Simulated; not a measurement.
**Nudged elastic band run: H$_{3}$OSeSi, charge -1**

The input (input.yaml):

```yaml
crystal:
  periodic: [false, false, false]
  atoms:
    - { symbol: O, position_ang: [-1.195295, -1.406756, -0.465602] }
    - { symbol: Si, position_ang: [-0.550512, 0.013765, -0.382261] }
    - { symbol: Se, position_ang: [1.021282, 0.420594, 1.40084] }
    - { symbol: H, position_ang: [0.273272, 0.483192, -1.576113] }
    - { symbol: H, position_ang: [-1.415287, 1.226492, -0.04407] }
    - { symbol: H, position_ang: [1.86654, -0.737287, 1.067216] }
total_charge: -1
basis:
  gaussian: { orbitals: def2-SVP }
hamiltonian:
  xc: pbe0
neb:
  order_check: false
  images: 7
  f_tol: 0.05
  max_iterations: 60
  final_atoms:
    - { symbol: O, position_ang: [-1.63025611, -1.25915751, -0.60213037] }
    - { symbol: Si, position_ang: [-0.57007165, -0.13066421, -0.39647233] }
    - { symbol: Se, position_ang: [1.05197335, -0.66524374, 1.30969066] }
    - { symbol: H, position_ang: [0.36592279, 0.22892465, -1.5488879] }
    - { symbol: H, position_ang: [-1.03317906, 1.2400839, 0.09313272] }
    - { symbol: H, position_ang: [1.81561067, 0.58605691, 1.14467723] }
  initial_path:
    images:
      - { positions_ang: [[-1.195295, -1.406756, -0.465602], [-0.550512, 0.013765, -0.382261], [1.021282, 0.420594, 1.40084], [0.273272, 0.483192, -1.576113], [-1.415287, 1.226492, -0.04407], [1.86654, -0.737287, 1.067216]] }
      - { positions_ang: [[-1.22122765, -1.39412726, -0.45727056], [-0.57912736, 0.01589785, -0.40660735], [1.0182736, 0.3699834, 1.45465339], [0.30432212, 0.44957869, -1.53977851], [-1.40908693, 1.22955554, -0.06274796], [1.88684623, -0.67088821, 1.01176099]] }
      - { positions_ang: [[-1.2471603, -1.38149852, -0.44893912], [-0.60774273, 0.0180307, -0.4309537], [1.01526521, 0.31937279, 1.50846678], [0.33537224, 0.41596538, -1.50344401], [-1.40288687, 1.23261908, -0.08142592], [1.90715245, -0.60448943, 0.95630597]] }
      - { positions_ang: [[-1.27309296, -1.36886979, -0.44060767], [-0.63635809, 0.02016355, -0.45530004], [1.01225681, 0.26876219, 1.56228017], [0.36642236, 0.38235207, -1.46710952], [-1.3966868, 1.23568262, -0.10010389], [1.92745868, -0.53809064, 0.90085096]] }
      - { positions_ang: [[-1.29902561, -1.35624105, -0.43227623], [-0.66497346, 0.02229641, -0.47964639], [1.00924841, 0.21815158, 1.61609355], [0.39747248, 0.34873876, -1.43077502], [-1.39048673, 1.23874617, -0.11878185], [1.94776491, -0.47169186, 0.84539594]] }
      - { positions_ang: [[-1.38183323, -1.33197016, -0.47473977], [-0.641248, -0.01594375, -0.45885288], [1.01992965, -0.00269725, 1.53949283], [0.38958505, 0.31878523, -1.46030324], [-1.30115981, 1.2390806, -0.06580321], [1.91472635, -0.20725467, 0.92021627]] }
      - { positions_ang: [[-1.46464086, -1.30769928, -0.5172033], [-0.61752255, -0.0541839, -0.43805936], [1.03061088, -0.22354608, 1.46289211], [0.38169763, 0.2888317, -1.48983146], [-1.21183289, 1.23941503, -0.01282457], [1.88168779, 0.05718253, 0.99503659]] }
      - { positions_ang: [[-1.54744848, -1.2834284, -0.55966684], [-0.5937971, -0.09242406, -0.41726585], [1.04129212, -0.44439491, 1.38629138], [0.37381021, 0.25887817, -1.51935968], [-1.12250597, 1.23974947, 0.04015408], [1.84864923, 0.32161972, 1.06985691]] }
      - { positions_ang: [[-1.63025611, -1.25915751, -0.60213037], [-0.57007165, -0.13066421, -0.39647233], [1.05197335, -0.66524374, 1.30969066], [0.36592279, 0.22892465, -1.5488879], [-1.03317906, 1.2400839, 0.09313272], [1.81561067, 0.58605691, 1.14467723]] }
```

Launched with:

```bash
$ dft run input.yaml --threads 1 --pin off --max-ram 2048MiB --backend cpu --events-out ev --progress --plain --runs-dir out
```

Output, in part (warnings, iteration lines, the closing report on the highest movable image, with atoms numbered from 0):

```
NEB end point (image 0): max|allowed force component| = 5.215e-3 eV/Å (the criterion of neb.relax_end_points is 1.000e-2)
NEB end point (image 8): max|allowed force component| = 6.197e-3 eV/Å (the criterion of neb.relax_end_points is 1.000e-2)
NEB iter   1: max|band force component| = 2.938e1 eV/Å  barrier→ = 5.6053 eV  barrier← = 5.5618 eV  Δτ_max = 0.1937 Å  (215 SCF iters)
NEB iter   2: max|band force component| = 5.355e0 eV/Å  barrier→ = 0.7230 eV  barrier← = 0.6796 eV  Δτ_max = 0.1963 Å  (200 SCF iters)
NEB iter   3: max|band force component| = 3.053e0 eV/Å  barrier→ = 0.2984 eV  barrier← = 0.2550 eV  Δτ_max = 0.1976 Å  (200 SCF iters)
NEB iter   4: max|band force component| = 6.631e-1 eV/Å  barrier→ = 0.0899 eV  barrier← = 0.0465 eV  Δτ_max = 0.1117 Å  (196 SCF iters)
NEB iter   5: max|band force component| = 2.671e-1 eV/Å  barrier→ = 0.0661 eV  barrier← = 0.0226 eV  CI = image 6  Δτ_max = 0.0636 Å  (177 SCF iters)
NEB iter   6: max|band force component| = 2.010e-1 eV/Å  barrier→ = 0.0643 eV  barrier← = 0.0208 eV  CI = image 5  Δτ_max = 0.0174 Å  (172 SCF iters)
NEB iter   7: max|band force component| = 1.055e-1 eV/Å  barrier→ = 0.0627 eV  barrier← = 0.0192 eV  CI = image 5  Δτ_max = 0.0117 Å  (167 SCF iters)
NEB iter   8: max|band force component| = 1.825e-2 eV/Å  barrier→ = 0.0625 eV  barrier← = 0.0191 eV  CI = image 5  Δτ_max = 0.0000 Å  (331 SCF iters)
Total energy: -75299.99257443 eV, -2767.2236869420 hartree
Atom 0 at    -1.562715    -1.300534    -0.547203 Å, force     0.007855     0.014772     0.004218 eV/Å
Atom 1 at    -0.607775    -0.080996    -0.345050 Å, force    -0.008446    -0.015348    -0.007793 eV/Å
Atom 2 at     0.870268    -0.203406     1.578099 Å, force    -0.001390    -0.000673     0.004160 eV/Å
Atom 3 at     0.463453     0.218619    -1.391307 Å, force     0.002938    -0.000034    -0.001203 eV/Å
Atom 4 at    -1.244049     1.279813    -0.088825 Å, force    -0.004641     0.000766     0.002052 eV/Å
Atom 5 at     2.080819     0.086504     0.794296 Å, force     0.003684     0.000518    -0.001433 eV/Å
Dipole moment:     0.803762     0.373852     0.541956 e Å
```

It converged. A vibrational analysis at the climbing image gives one clearly imaginary mode, 140i cm⁻¹: a first-order saddle point. Limits of this set-up: an anion without diffuse functions, the dipole of an ion depends on the origin.

Final band (atoms are numbered from 1 in the order of the input):

```json
{"image": "0", "path coordinate (Å)": "0.00", "energy (kcal/mol)": "0.0", "dihedral H4–Si2–Se3–H6 (°)": "-75"}
{"image": "1", "path coordinate (Å)": "0.27", "energy (kcal/mol)": "0.1", "dihedral H4–Si2–Se3–H6 (°)": "-60"}
{"image": "2", "path coordinate (Å)": "0.53", "energy (kcal/mol)": "0.5", "dihedral H4–Si2–Se3–H6 (°)": "-46"}
{"image": "3", "path coordinate (Å)": "0.80", "energy (kcal/mol)": "0.9", "dihedral H4–Si2–Se3–H6 (°)": "-30"}
{"image": "4", "path coordinate (Å)": "1.06", "energy (kcal/mol)": "1.3", "dihedral H4–Si2–Se3–H6 (°)": "-15"}
{"image": "5", "path coordinate (Å)": "1.33", "energy (kcal/mol)": "1.4", "dihedral H4–Si2–Se3–H6 (°)": "1"}
{"image": "6", "path coordinate (Å)": "1.63", "energy (kcal/mol)": "1.3", "dihedral H4–Si2–Se3–H6 (°)": "18"}
{"image": "7", "path coordinate (Å)": "1.93", "energy (kcal/mol)": "1.1", "dihedral H4–Si2–Se3–H6 (°)": "35"}
{"image": "8", "path coordinate (Å)": "2.24", "energy (kcal/mol)": "1.0", "dihedral H4–Si2–Se3–H6 (°)": "51"}
```

Time of the run: 2.7 min on 1 thread of Arm Neoverse V2 (shared host), peak memory 0.26 GiB.
